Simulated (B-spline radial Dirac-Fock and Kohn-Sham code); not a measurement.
## Photoelectron lines of Db⁺ at 1110 eV

System: the Db⁺ ion in the configuration [Rn] 5f14 6d2 7s2 (predicted ground configuration).

Level of theory: a relativistic central-field model (Hartree-Slater potential of the initial state, Latter tail, multipole expansion of the photon field, Dirac-Fock thresholds); a radial atomic solver. The asymmetry parameter β is from the dipole term alone. Kinetic energies are from the vacuum level. Open shells are spread statistically over j, without multiplet splitting.

The last column is dσ/dΩ = σ/(4π) · [1 + β P₂(cos θ)] at θ = 0° from the polarisation vector of linearly polarised light.

| subshell | electrons | binding (eV) | kinetic (eV) | σ (kb) | β | dσ/dΩ (kb/sr) |
| --- | --- | --- | --- | --- | --- | --- |
| N6 (4f5/2) | 6 | 766.4 | 343.6 | 1100 | 0.38 | 120 |
| N7 (4f7/2) | 8 | 742.5 | 367.5 | 1430 | 0.42 | 162 |
| O1 (5s) | 2 | 589.2 | 520.8 | 17.1 | 0.59 | 2.17 |
| O2 (5p1/2) | 2 | 493.6 | 616.4 | 11.0 | 0.10 | 0.958 |
| O3 (5p3/2) | 4 | 360.7 | 749.3 | 68.9 | 0.60 | 8.77 |
| O4 (5d3/2) | 4 | 220.3 | 889.7 | 69.1 | 0.37 | 7.54 |
| O5 (5d5/2) | 6 | 200.6 | 909.4 | 110 | 0.92 | 16.8 |
| O6 (5f5/2) | 6 | 39.62 | 1070.4 | 114 | 0.86 | 17.0 |
| O7 (5f7/2) | 8 | 36.38 | 1073.6 | 146 | 0.91 | 22.2 |
| P1 (6s) | 2 | 103.4 | 1006.6 | 4.44 | 0.89 | 0.668 |
| P2 (6p1/2) | 2 | 70.55 | 1039.4 | 2.59 | 0.48 | 0.306 |
| P3 (6p3/2) | 4 | 46.69 | 1063.3 | 11.8 | 0.82 | 1.72 |
| P4 (6d3/2) | 0.8 | 14.68 | 1095.3 | 1.20 | 0.55 | 0.148 |
| P5 (6d5/2) | 1.2 | 13.74 | 1096.3 | 1.72 | 1.06 | 0.282 |
| Q1 (7s) | 2 | 14.96 | 1095.0 | 0.557 | 0.94 | 0.0859 |

Branching ratios of the spin-orbit partners (statistical value in brackets): 4f 1.31 (1.33), 5p 6.28 (2.00), 5d 1.60 (1.50), 5f 1.28 (1.33), 6p 4.57 (2.00), 6d 1.43 (1.50).

Run: 12 s of CPU time on 1 thread of Neoverse-N1 (shared host), peak memory 0.49 GiB.

Values without a named source are computed, but for edge energies of neutral atoms, which are taken from tables.
